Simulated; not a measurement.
The same ligand exchange along the group O, S, Se.

Calculated with an electronic-structure code (gas phase, PBE0-D4/def2-TZVP geometries, no zero-point term in ΔE). CBS: MP2 limit from def2 TZ/QZ plus the TZ coupled-cluster correction, frozen cores. This one scheme is used for every species. Functionals use def2-TZVPP. Elements past krypton have def2 core potentials. For In, Se outer-core shells are correlated without core-valence functions, which leaves a few kJ/mol of doubt a bond. Scalar relativity is left out up to krypton. Each species was taken in one conformer, which may not be the lowest.

| reaction | LDA (SPW92) (kJ/mol) | PBE0-D4 (kJ/mol) |
| --- | --- | --- |
| `[OH][InH2]` + `CC(C)(C)N` → `CC(C)(C)[NH][InH2]` + H₂O | 13 | 18 |
| `[SH][InH2]` + `CC(C)(C)N` → `CC(C)(C)[NH][InH2]` + H₂S | 77 | 88 |
| `[SeH][InH2]` + `CC(C)(C)N` → `CC(C)(C)[NH][InH2]` + H₂Se | 95 | 108 |

Problem. Give the CCSD(T)/CBS values in the same order. (An estimate is asked.)

Solution. The program gave: 12, 74, 96 kJ/mol.

Largest T1 diagnostic: 0.017, for `[OH][InH2]`.

Wall-clock times of runs on species here: PBE0-D4/def2-TZVP vibrational analysis (7 runs), 0.8 s to 5.1 min each. They ran on 2 to 4 threads of AMD EPYC 7R13 (where recorded). Some shared hosts; development build.
